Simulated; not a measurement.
Molecule: C4H5, net charge 0, doublet state. 
Coordinates optimised at B3LYP-D3(BJ)/def2-TZVP:
```xyz
9

C      1.5704    -0.0434    -0.0304
C      0.1025     0.0124     0.0296
C     -0.9996     0.6074     0.4180
C     -1.1416    -0.6389    -0.3274
H      1.9202    -0.9881     0.3956
H      1.9055    -0.0252    -1.0707
H      2.0337     0.7835     0.5078
H     -1.4719     1.4219     0.9387
H     -1.5777    -0.8170    -1.3107
```
Charge 0, spin multiplicity 2.

Parts of the frozen-core correlation energy in cc-pwCVTZ (hartree). Frozen orbitals: 4; correlated occupied orbitals by spin: 11 and 10; virtual: 227 and 228.

| term | value |
|---|---|
| reference (HF) | -154.29478 |
| MP2 opposite-spin | -0.48094 |
| MP2 same-spin | -0.14965 |
| CCSD correlation | -0.66050 |
| (T) | -0.03149 |
| T1 diagnostic | [?] |
| largest doubles amplitude | [?] |
| <S^2> of the reference | [?] |

### Question
Some entries are withheld; supply them.

### Answer

- T1 diagnostic, value: 0.016
- largest doubles amplitude, value: 0.058
- <S^2> of the reference, value: 0.778
